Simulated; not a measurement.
Trend from Tl4+ to U4+: ionisation energy by Delta-SCF between NIST ground configurations, and size. All-electron calculation, scalar-relativistic Kohn-Sham, r2SCAN, spin-unpolarised, spherical densities, finite nucleus; meta-GGA in the generalised Kohn-Sham scheme; Fermi nuclear charge, rms radius of each element as measured or else 0.836 A^(1/3) + 0.57 fm. Program: a radial shooting solver on a logarithmic mesh with Libxc functionals.

species	configuration	IE (eV)	NIST (eV)	kind	outermost	<r> outermost (bohr)	r at 0.001 e/bohr^3 (bohr)
Tl4+	[Xe] 4f14 5d9	67.753	62.6	exp.	5d	1.29	3.02
Pb4+	[Xe] 4f14 5d10	70.255	68.8	semi-emp.	5d	1.25	2.98
Bi4+	[Xe] 4f14 5d10 6s1	55.923	54.86	exp.	6s	1.94	3.19
Po4+	[Hg]	59.519	57	theory	6s	1.88	3.27
At4+	[Hg] 6p1	46.659	50.390	semi-emp.	6p	2.16	3.47
Rn4+	[Hg] 6p2	49.839	53	theory	6p	2.08	3.54
Fr4+	[Hg] 6p3	52.856	50	theory	6p	2.00	3.56
Ra4+	[Hg] 6p4	55.778	53	theory	6p	1.93	3.55
Ac4+	[Hg] 6p5	58.644	55	theory	6p	1.87	3.52
Th4+	[Rn]	61.472	58	theory	6p	1.81	3.48
Pa4+	[Rn] 5f1	44.794	44.3	theory	6p	1.76	3.45
U4+	[Rn] 5f2	46.856	46	theory	6p	1.73	3.42

Reference values: NIST Atomic Spectra Database (exp. = measured, semi-emp. = semi-empirical, theory = theoretical value adopted there). Spin polarisation and multiplet splitting are left out, so open shells lie too high by an amount that depends on their filling. Spin-orbit splitting is averaged out at the scalar-relativistic level.

Beside tabulated values, note that spin-unpolarised runs miss the spin-polarisation part of the exchange energy of open shells, and scalar-relativistic runs lack spin-orbit coupling.

Run times: 24 timed runs behind this took 0.11 to 0.14 s of wall time each (median 0.13 s), on one thread (processor not recorded).
